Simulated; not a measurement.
Reactions of CH₃BClFO, SMILES `OB(Cl)CF`.

Isolated molecules relaxed with PBE0-D4/def2-TZVP; ΔE leaves out vibrations. CCSD(T)/CBS is the MP2 limit (def2-TZVPP, def2-QZVPP) plus CCSD(T) − MP2 in def2-TZVPP, frozen cores. This one scheme is used for every species. Functionals use def2-TZVPP. Each species was taken in one conformer, which may not be the lowest.

```tsv
reaction	ωB97X-V (kcal/mol)	r2SCAN-D4 (kcal/mol)
`OB(Cl)CF` + H₂ → `OBCF` + HCl	14.7	17.2
`OB(Cl)CF` + H₂ → `FCBCl` + H₂O	25.8	27.4
`OB(Cl)CF` → `OC(F)BCl`	43.6	45.2
`OB(Cl)CF` + CH₃SH → `CSB(O)Cl` + `CF`	-19.2	-20.5
`OB(Cl)CF` + NH₃ → `NB(Cl)CF` + H₂O	1.1	1.5
`OB(Cl)CF` + H₂ → `OBCl` + `CF`	-8.7	-7.4
`OB(Cl)CF` + NH₃ → `NCB(O)Cl` + H–F	-3.6	-3.2
```

Give the CCSD(T)/CBS values in the same order. (Estimate.)

The calculation gave: 14.8, 24.9, 44.9, -20.2, 0.2, -9.1, -6.2 kcal/mol.

Largest T1 diagnostic: 0.013, for `OC(F)BCl`.

Wall times of runs on species here: PBE0-D4/def2-TZVP vibrational analysis (14 runs), 0.15 s to 2.9 min each. They ran on 2 to 4 threads of various AMD EPYC, Arm Neoverse and Intel Xeon processors (where recorded). Some shared hosts; development build.
